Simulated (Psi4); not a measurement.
Intended: H4Al2F2, singlet, geometry from GFN2-xTB (such geometries of metal compounds can be far from the true shape), Psi4 with MP2/STO-3G.

Input for Psi4:
```
memory 2 GB

molecule {
0 1
Al    1.40167045   -0.00164256   -0.00836067
Al   -1.40167045    0.00164256    0.00836067
F     0.00129177    1.17161167   -0.01361247
H     2.06132009    0.01364526    1.37004547
H     2.04479231   -0.01845706   -1.39453758
F    -0.00129177   -1.17161167    0.01361247
H    -2.04479231    0.01845706    1.39453758
H    -2.06132009   -0.01364526   -1.37004547
symmetry d2h
}

set {
  basis sto-3g
}

energy('mp2')
print_variables()
```

The log (banner, timings and long lists left out):

```
Traceback (most recent call last):
  File "psi4", line 375, in <module>
  File "<string>", line 15, in <module>
  File "site-packages/psi4/driver/molutil.py", line 288, in geometry

RuntimeError:
Fatal Error: User specified point group (D2h) is not a subgroup of the highest detected point group (Ci). If this is because the symmetry increased, try to start the calculation again from the last geometry, after checking any symmetry-dependent input, such as DOCC.
The most recent 5 function calls were:

psi::PsiException::PsiException(std::__cxx11::basic_string<char, std::char_traits<char>, std::allocator<char> >, char const*, int)
psi::Molecule::update_geometry()

Printing out the relevant lines from the Psithon --> Python processed input file:
    from psi4.driver.wrapper_database import database, db, DB_RGT, DB_RXN
    from psi4.driver.wrapper_autofrag import auto_fragments
    psi4_io = core.IOManager.shared_object()
    core.set_memory_bytes(2000000000)

--> geometry("""
    0 1
    Al    1.40167045   -0.00164256   -0.00836067
    Al   -1.40167045    0.00164256    0.00836067
    F     0.00129177    1.17161167   -0.01361247
    H     2.06132009    0.01364526    1.37004547

!----------------------------------------------------------------------------------!
!                                                                                  !
! Fatal Error: User specified point group (D2h) is not a subgroup of the highest   !
!     detected point group (Ci). If this is because the symmetry increased, try to !
!     start the calculation again from the last geometry, after checking any       !
!     symmetry-dependent input, such as DOCC.                                      !
! The most recent 5 function calls were:                                           !
! psi::PsiException::PsiException(std::__cxx11::basic_string<char,                 !
!     std::char_traits<char>, std::allocator<char> >, char const*, int)            !
! psi::Molecule::update_geometry()                                                 !
!                                                                                  !
!----------------------------------------------------------------------------------!
```

Q: Diagnose this run.

A: A point group was forced that Psi4 does not find in these coordinates. The bridged dimer is D2h in shape, but it is given on slightly tilted axes, and within its tight tolerance Psi4 detects only Ci. The program stops before any SCF cycle: `Fatal Error: User specified point group (D2h) is not a subgroup of the highest`. Mend: drop the line.
```diff
-symmetry d2h
 }
```
The mended run converges to -676.74772 Eh.
